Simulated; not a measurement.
W4+, 70 electrons, occupied as [Xe] 4f14 5d2. All-electron calculation, scalar-relativistic Kohn-Sham, exchange-only B88, spin-polarised, spherical densities, finite nucleus; open shells are filled with parallel spins first (spin-orbit coupling, left out, can overturn this in heavy ions); Fermi nuclear charge, rms radius 5.3658 fm. Program: a radial shooting solver on a logarithmic mesh with Libxc functionals.

Local quantities along the radius. ELF = 1/(1 + alpha^2) is the electron localisation function; alpha = (tau - tau_W)/tau_unif compares the Pauli kinetic energy density with that of the uniform gas (summed over spins); s = |grad rho|/(2 (3 pi^2)^(1/3) rho^(4/3)) is the reduced gradient. tau is taken from the large components.

| r (bohr) | ELF | alpha | s |
|---|---|---|---|
| 0.001654 | 0.999 | 0.02659 | 0.7057 |
| 0.002224 | 0.999 | 0.03030 | 0.6420 |
| 0.00299 | 0.999 | 0.03638 | 0.6022 |
| 0.004019 | 0.998 | 0.04668 | 0.5838 |
| 0.005404 | 0.996 | 0.06515 | 0.5860 |
| 0.007265 | 0.990 | 0.1011 | 0.6090 |
| 0.009768 | 0.969 | 0.1781 | 0.6525 |
| 0.01313 | 0.886 | 0.3585 | 0.7065 |
| 0.01766 | 0.628 | 0.7694 | 0.7220 |
| 0.02374 | 0.358 | 1.339 | 0.5871 |
| 0.03192 | 0.388 | 1.256 | 0.3474 |
| 0.04291 | 0.640 | 0.7498 | 0.2862 |
| 0.05769 | 0.740 | 0.5924 | 0.3894 |
| 0.07757 | 0.539 | 0.9256 | 0.4855 |
| 0.1043 | 0.347 | 1.373 | 0.3212 |
| 0.1402 | 0.607 | 0.8051 | 0.2230 |
| 0.1885 | 0.706 | 0.6450 | 0.4138 |
| 0.2534 | 0.326 | 1.438 | 0.4933 |
| 0.3407 | 0.443 | 1.122 | 0.1578 |
| 0.4581 | 0.714 | 0.6334 | 0.3093 |
| 0.6159 | 0.540 | 0.9227 | 0.5414 |
| 0.8281 | 0.344 | 1.382 | 0.5436 |
| 1.113 | 0.553 | 0.8989 | 0.5519 |
| 1.497 | 0.580 | 0.8510 | 0.9023 |
| 2.012 | 0.275 | 1.623 | 1.625 |
| 2.706 | 0.056 | 4.098 | 3.191 |
| 3.638 | 0.005 | 13.96 | 7.969 |
| 4.891 | 0.000 | 95.24 | 29.37 |

On this mesh the ELF has minima near r = 0.028, 0.10, 0.30, 0.83 bohr, which separate the shells, and maxima near 0.058 (0.74), 0.16 (0.71), 0.46 (0.71), 1.3 (0.62).

Time and hardware: the calculation behind this needed 0.39 s (wall time) on one thread of Arm Neoverse N1. The host was shared with other jobs, which can slow a run.
